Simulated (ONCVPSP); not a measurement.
## What the settings do to the ONCV potential of thorium (Th)

Base potential:

```
Element                 : Th
Generator               : ONCVPSP 4.0.1
Type                    : optimised norm-conserving Vanderbilt (ONCV)
Functional              : PBE
Relativity              : scalar-relativistic
Frozen core             : [Xe] 4f14
Valence charge          : 22
Reference configuration : 5d10 6s2 6p6 6d2 7s2
Partial waves           : 6s+7s: rc 2.50 bohr, ncon 5, nbas 8, qcut 4.3 1/bohr, 2 projectors; 6p: rc 2.10 bohr, ncon 4, nbas 7, qcut 4.3 1/bohr, 1 projector; 5d+6d: rc 1.25 bohr, ncon 4, nbas 9, qcut 10.2 1/bohr, 2 projectors; f scattering state at 0.36 Ha: rc 2.60 bohr, ncon 3, nbas 8, qcut 3.8 1/bohr, 2 projectors, debl 2.7 Ha
Local potential         : polynomial inside 0.95 bohr (lpopt 4, dvloc0 -1 Ha)
Core correction         : Teter function, fcfact 2.75, rcfact 1.05
```

In the f channel the program set the typed energies aside and used -0.140, 2.560 Ha.

All-electron outer shells of the reference configuration (PBE, scalar-relativistic, ld1.x):

| shell | level (eV) | outermost node (bohr) | outermost maximum (bohr) |
| --- | --- | --- | --- |
| 5d | -90.90 | 0.44 | 0.83 |
| 6s | -45.89 | 0.81 | 1.42 |
| 6p | -23.33 | 0.93 | 1.67 |
| 7s | -4.41 | 1.82 | 3.53 |
| 6d | -3.08 | 1.13 | 2.43 |

Cutoffs, loose and tight: the cutoffs (Ha) at which the residual kinetic energy of the hardest occupied pseudo-wave falls to 1 and 0.1 mHa per electron. They do not see the model core or the augmentation charge, which bear on the density cutoff. Test errors are all-electron minus pseudo excitation energies from the reference, over the configurations 5d10 6s2 6p6 6d2 7s1; 5d10 6s2 6p6 6d2 7s0; 5d10 6s2 6p6 6d1 7s0; 5d10 6s2 6p6 6d0 7s0. A dash means not determined; rows that change the core or the reference have their own tests. The largest error is taken over the tests solved by every variant that gives reliable tests at all: 5d10 6s2 6p6 6d1 7s0; 5d10 6s2 6p6 6d2 7s0; 5d10 6s2 6p6 6d2 7s1.

A true bound ghost makes a file unfit for plane-wave use even where its test errors are small: the radial tests pick states by their node count and pass the ghost by.

| change | outcome | cutoff, loose | cutoff, tight | bound ghosts | GHOST(+) flags above zero | largest test error (meV) |
| --- | --- | --- | --- | --- | --- | --- |
| base | generated, projector energies reset by the program | 40 Ha | 45 Ha | s, p, f | none | -10.0 |
| f: rc 1.86 | generated, projector energies reset by the program | 40 Ha | 45 Ha | s, p, f | none | -10.0 |
| d: nbas 8 | generated, projector energies reset by the program | 40 Ha | 45 Ha | s, p, f | none | -10.0 |
| local potential polynomial inside 0.95 bohr (lpopt 4, dvloc0 -2.5 Ha) | generated, projector energies reset by the program | 40 Ha | 45 Ha | s, p, f | none | -9.7 |

(1) What comes out with this change to the base: d: rc 1?

Answers

(1) outcome: generated, projector energies reset by the program; cutoff, loose: 38 Ha; cutoff, tight: 201 Ha; bound ghosts: s, p, f; GHOST(+) flags above zero: none; largest test error (meV): -9.9.

Run times: 5 timed runs behind this took 5.8 to 6.3 s of wall time each (median 6.1 s), on one thread (processor not recorded).
